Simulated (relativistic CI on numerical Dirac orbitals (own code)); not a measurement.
**Cf⁶³⁺: computed level list**

These numbers are calculated, not measured: Dirac-Coulomb-Breit CI, separate exchange-only KLI orbitals for each configuration, QED by a radiative potential, unscaled Slater integrals (own radial code, finite nucleus).

Configuration list (outside the closed core [Ar] 3d10): 4s2 4p5, 4s2 4p4 4d, 4s 4p6, 4s2 4p4 4f, 4s 4p5 4d, 4s 4p5 4f, 4s2 4p3 4d 4f, 4s 4p4 4d2, 4p6 4d, 4p6 4f, 4s 4p4 4f2, 4s2 4p4 5s, 4p5 4d 4f, 4s2 4p3 4f 5s, 4s2 4p4 5p, 4s 4p4 4d 5s, 4p6 5s, 4s2 4p4 5d, 4s 4p5 5s, 4s2 4p4 5f, 4s2 4p4 5g, 4s 4p5 5p, 4p5 4f 5s, 4s 4p5 5d, 4s2 4p4 6s, 4s 4p5 5f, 4s2 4p4 6p, 4s2 4p3 4d2, 4s2 4p2 4d3, 4s2 4p2 4d2 4f, 4s 4p3 4d3, 4s 4p3 4d2 4f, 4s2 4p2 4d2 5s, 4p5 4d2, 4p4 4d3, 4p4 4d2 4f, 4p4 4d2 5s, 4p5 4d 5s, 4p4 4d 4f 5s, 4p4 4d 5s2, 4s2 4p3 5s2, 4s2 4p2 4d 5s2, 4s2 4p2 4f 5s2, 4s 4p3 4d 5s2, 4s 4p3 4f 5s2. Double excitations out of closed p, d and f shells are left out; levels of such configurations are missing from the list, as are those of other unlisted configurations, and high levels can miss mixing partners. These lack a partner that the ground configuration has and come out too high: 4s2 4p4 5p, 4s2 4p4 5d, 4s 4p5 5s, 4s2 4p4 5f, 4s2 4p4 5g.

The lowest level is 4s2 4p5 2P°_3/2, with 99 % of that term; Hund's rules for 4s2 4p5 give 2P° with J = 3/2, in agreement.

| No. | Configuration | Term | J | E (10³ cm⁻¹) | % | Next component (%) | Landé g |
| --- | --- | --- | --- | --- | --- | --- | --- |
| 1 | 4s2 4p5 | 2P° | 3/2 | 0.0 | 99 |  | 1.323 |
| 2 | 4p4(3P) 4d | 4D | 3/2 | 1919.2 | 34 | 33 2D | 1.178 |
| 3 | 4p4(3P) 4d | 4D | 5/2 | 1960.8 | 35 | 26 2F | 1.161 |
| 4 | 4p4(3P) 4d | 4P | 1/2 | 1963.5 | 51 | 26 2P | 1.754 |
| 5 | 4p4(3P) 4d | 2F | 7/2 | 1977.4 | 37 | 29 2G | 1.101 |
| 6 | 4p4(1S) 4d | 2D | 3/2 | 2083.6 | 65 | 18 4F | 0.827 |
| 7 | 4p4(1D) 4d | 2F | 7/2 | 2617.9 | 49 | 41 4D | 1.246 |
| 8 | 4p4(3P) 4d | 4F | 9/2 | 2629.7 | 67 | 32 2G | 1.252 |
| 9 | 4p4(3P) 4d | 2P | 1/2 | 2682.1 | 61 | 22 2S | 1.136 |
| 10 | 4p4(1S) 4d | 2D | 5/2 | 2789.3 | 56 | 21 4P | 1.205 |
| 11 | 4p4(3P) 4d | 2P | 3/2 | 2856.1 | 42 | 33 2D | 1.205 |
| 12 | 4p4(3P) 4d | 2D | 5/2 | 2896.9 | 60 | 17 4D | 1.190 |
| 13 | 4s2 4p5 | 2P° | 1/2 | 3474.4 | 99 | 1 4s2 4p3 4d2 2P° | 0.650 |
| 14 | 4p3(2P°) 4d2(3F) | 4F° | 3/2 | 3923.8 | 28 | 25 2D° | 0.890 |
| 15 | 4p3(2P°) 4d2(3F) | 4F° | 5/2 | 3967.6 | 23 | 23 2F° | 0.981 |
| 16 | 4p3(2P°) 4d2(3F) | 4D° | 1/2 | 3967.9 | 47 | 27 2P° | 0.216 |
| 17 | 4p3(2P°) 4d2(3F) | 2G° | 7/2 | 3978.1 | 25 | 21 2F° | 1.036 |
| 18 | 4p3(2P°) 4d2(1S) | 2P° | 3/2 | 4093.5 | 22 | 19 2D° | 1.363 |
| 19 | 4p3(2P°) 4d2(3F) | 4G° | 9/2 | 4613.7 | 32 | 17 2G° | 1.171 |
| 20 | 4s2 4p3 4d2 | 2F° | 7/2 | 4632.4 | 22 | 19 4F° | 1.195 |
| 21 | 4p3(2P°) 4d2(3P) | 4D° | 5/2 | 4685.2 | 26 | 22 4P° | 1.415 |
| 22 | 4p3(2P°) 4d2(3F) | 2F° | 5/2 | 4693.7 | 25 | 16 4D° | 1.073 |
| 23 | 4p3(2P°) 4d2(3F) | 4D° | 3/2 | 4695.0 | 33 | 17 2D° | 1.112 |
| 24 | 4p3(2D°) 4d2(3P) | 4P° | 1/2 | 4695.6 | 41 | 22 2S° | 1.618 |
| 25 | 4p3(2P°) 4d2(1G) | 2H° | 11/2 | 4705.4 | 40 | 32 4G° | 1.140 |
| 26 | 4p3(2P°) 4d2(1G) | 2F° | 7/2 | 4721.7 | 29 | 26 2G° | 1.096 |
| 27 | 4p3(2P°) 4d2(1G) | 2G° | 9/2 | 4760.5 | 26 | 18 2H° | 1.068 |
| 28 | 4p3(2P°) 4d2(3F) | 2G° | 7/2 | 4791.4 | 18 | 17 4F° | 1.118 |
| 29 | 4p3(2P°) 4d2(3P) | 2D° | 5/2 | 4815.0 | 23 | 22 2F° | 1.101 |
| 30 | 4p3(2P°) 4d2(3P) | 2P° | 3/2 | 4842.0 | 22 | 16 4P° | 1.266 |
| 31 | 4p3(2P°) 4d2(1G) | 2F° | 5/2 | 4861.5 | 29 | 19 2D° | 1.007 |
| 32 | 4p3(2D°) 4d2(3P) | 4F° | 3/2 | 4883.2 | 25 | 24 2D° | 1.060 |
| 33 | 4p3(2P°) 4d2(3P) | 2P° | 1/2 | 4910.5 | 38 | 29 4D° | 0.656 |
| 34 | 4s 4p6 | 2S | 1/2 | 4928.2 | 87 | 5 4s2 4p4 4d 4P | 1.986 |
| 35 | 4p4(1D) 4f | 2F° | 5/2 | 4964.1 | 40 | 36 4F° | 0.994 |
| 36 | 4p4(1D) 4f | 2D° | 3/2 | 4985.0 | 36 | 32 4D° | 0.893 |
| 37 | 4p4(3P) 4f | 4D° | 1/2 | 5020.2 | 53 | 26 2P° | 0.288 |
| 38 | 4p4(3P) 4f | 4F° | 7/2 | 5037.4 | 37 | 17 2G° | 1.116 |
| 39 | 4p4(3P) 4f | 4G° | 9/2 | 5115.8 | 23 | 21 2G° | 1.089 |
| 40 | 4p4(3P) 4f | 4G° | 11/2 | 5156.1 | 57 | 28 2H° | 1.210 |
| 41 | 4p4(1S) 4f | 2F° | 5/2 | 5157.4 | 43 | 20 4D° | 0.984 |
| 42 | 4p4(1D) 4f | 2G° | 9/2 | 5173.8 | 49 | 36 4F° | 1.183 |
| 43 | 4p4(3P) 4f | 2D° | 3/2 | 5230.3 | 47 | 30 2P° | 1.031 |
| 44 | 4p4(3P) 4f | 2F° | 7/2 | 5233.2 | 55 | 12 2G° | 1.132 |
| 45 | 4p4(3P) 4f | 2D° | 5/2 | 5249.4 | 32 | 25 2F° | 1.085 |
| 46 | 4p4(1S) 4f | 2F° | 7/2 | 5307.5 | 46 | 18 4D° | 1.171 |
| 47 | 4p4(3P) 4d | 4D | 1/2 | 5330.7 | 80 | 15 2P | 0.185 |
| 48 | 4p4(3P) 4d | 4F | 3/2 | 5392.8 | 35 | 31 4D | 0.915 |
| 49 | 4p3(2P°) 4d2(3F) | 4G° | 11/2 | 5429.4 | 34 | 23 2H° | 1.206 |
| 50 | 4p4(3P) 4d | 4F | 5/2 | 5432.1 | 49 | 37 2F | 0.978 |
| 51 | 4p4(1D) 4d | 2G | 7/2 | 5443.2 | 59 | 25 2F | 0.999 |
| 52 | 4p3(2P°) 4d2(1D) | 2F° | 7/2 | 5481.3 | 25 | 24 4D° | 1.209 |
| 53 | 4p3(2P°) 4d2(1D) | 2D° | 5/2 | 5482.9 | 23 | 18 2F° | 1.189 |
| 54 | 4p3(2P°) 4d2(3F) | 4F° | 9/2 | 5505.2 | 39 | 25 2G° | 1.210 |
| 55 | 4p3(2P°) 4d2(1D) | 2P° | 1/2 | 5562.1 | 47 | 22 4D° | 0.929 |
| 56 | 4p3(2P°) 4d2(1S) | 2P° | 3/2 | 5633.6 | 32 | 22 2D° | 1.297 |
| 57 | 4p4(3P) 4d | 2D | 5/2 | 5640.4 | 44 | 29 2F | 1.122 |
| 58 | 4p4(1D) 4d | 2P | 3/2 | 5652.4 | 39 | 30 2D | 1.209 |
| 59 | 4p4(1D) 4d | 2P | 1/2 | 5668.4 | 33 | 29 2S | 1.734 |
| 60 | 4p3(2P°) 4d2(3F) | 2D° | 5/2 | 5677.4 | 27 | 22 2F° | 1.140 |
| 61 | 4p3(2P°) 4d2(3F) | 2F° | 7/2 | 5718.6 | 28 | 20 4D° | 1.153 |
| 62 | 4p3(2P°) 4d2(1S) | 2P° | 3/2 | 5745.5 | 30 | 27 2D° | 1.246 |
| 63 | 4p2(3P) 4d3(2D) | 4F | 3/2 | 5992.8 | 33 | 24 2D | 0.749 |
| 64 | 4p4(3P) 4d | 4D | 7/2 | 6053.9 | 46 | 37 4F | 1.300 |
| 65 | 4p4(3P) 4d | 2P | 3/2 | 6103.3 | 50 | 20 4P | 1.298 |
| 66 | 4p4(1D) 4d | 2G | 9/2 | 6128.4 | 67 | 32 4F | 1.173 |
| 67 | 4p4(3P) 4d | 2F | 5/2 | 6129.2 | 46 | 18 4P | 1.124 |
| 68 | 4p4(1D) 4d | 2D | 5/2 | 6162.9 | 51 | 31 4P | 1.268 |
| 69 | 4p4(1D) 4d | 2F | 7/2 | 6211.5 | 73 | 15 4F | 1.144 |
| 70 | 4p4(3P) 4d | 2D | 3/2 | 6390.9 | 63 | 17 2P | 0.889 |

Energies count from the lowest computed level; ° marks odd parity. Percentages are summed over parent terms; the parents shown are those of the largest component, closed shells are left out there.

The mean weight of the leading LS term, summed over parents, in these 70 levels is 43 %, and that of the leading jj configuration (from the same eigenvectors) 92 %, so jj coupling describes them better and the LS labels are nominal.

At this charge energies of transitions that change n are usually good to better than 1 %, and those within a shell (Δn = 0) to a few per cent.

LS names give the leading component of a level, which can be under half, so a name can repeat, a term be missing and a line seem to break the LS rules.

Cost: the calculation behind this took 15 s of wall time on one thread of Intel Xeon 6975P-C (Granite Rapids). The host was shared with other jobs, which can slow a run.
